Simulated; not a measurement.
All-electron atom: F2+ in [He] 2s2 2p3. Method: scalar-relativistic Kohn-Sham, PBEsol, spin-polarised, spherical densities, point nucleus; open shells are filled with parallel spins first; computed with a radial shooting solver on a logarithmic mesh with Libxc functionals.

X-ray form factor f0, the Fourier transform of the density (f0(0) = 7):

sin(theta)/lambda (1/angstrom)  f0 (electrons)
0.05                                     6.908
0.1                                      6.644
0.15                                     6.240
0.2                                      5.740
0.25                                     5.192
0.3                                      4.639
0.4                                      3.636
0.5                                      2.863
0.6                                      2.326
0.8                                      1.744
1                                        1.484
1.25                                     1.290
1.5                                      1.123
2                                        0.813

Cost: the run behind this took 0.05 s of wall time on one thread (processor not recorded).
